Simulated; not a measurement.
Values are calculated unless marked as measured or tabulated.
Ba I, 56 electrons, occupied as [Xe] 6s1 7s1 (not the ground configuration). Code: a radial shooting solver on a logarithmic mesh with Libxc functionals. Model: non-relativistic Kohn-Sham, LDA (Slater exchange, Perdew-Zunger correlation), spin-polarised, spherical densities, point nucleus; open shells are filled with parallel spins first (spin-orbit coupling, left out, can overturn this in heavy ions); relativity is left out, which matters for an element this heavy.

Normalised radial functions P(r) = r R(r), r in bohr:

```
   r/bohr * 4d down, o 6s up, + 6p up (the largest magnitude, 1.24, reaches the edge; | marks zero, & curves that meet)
 0.002439                             &
 0.003413                             &o
 0.004776                             &o
  0.00663                             &o
 0.009277                             &o
  0.01298                             &o
  0.01817                             &o
  0.02522                             |&
  0.03529                             o&
  0.04938                            o|+ *
   0.0691                           o |+    *
  0.09592                            o|+        *
   0.1342                            +o             *
   0.1878                           + | o            *
   0.2628                           + | o     *
   0.3649                       *    o|+
   0.5106        *                o   |  +
   0.7145  *                        o | +
   0.9998         *                 + |   o
    1.388                   *    +    |     o
    1.942                          &  |o
    2.718                      o      *  +
    3.803                 o           *        +
    5.279                   o         *         +
    7.387                        o    *      +
    10.34                            o*  +
    14.47                             &+
    20.08                             &
     28.1                             &
```

4d down: eigenvalue -96.143 eV, 1 radial node at r = 0.325 bohr, <r> = 0.796 bohr, 90 % of the charge inside 1.20 bohr. 6s up: eigenvalue -5.167 eV, 5 radial nodes at r = 0.0347, 0.133, 0.346, 0.812, 2.03 bohr, <r> = 4.52 bohr, 90 % of the charge inside 6.55 bohr. 6p up (empty): eigenvalue -2.939 eV, 4 radial nodes at r = 0.115, 0.340, 0.854, 2.34 bohr, <r> = 5.74 bohr, 90 % of the charge inside 8.52 bohr.

Timing: the run behind this took 0.21 s (wall time) on one thread (processor not recorded).
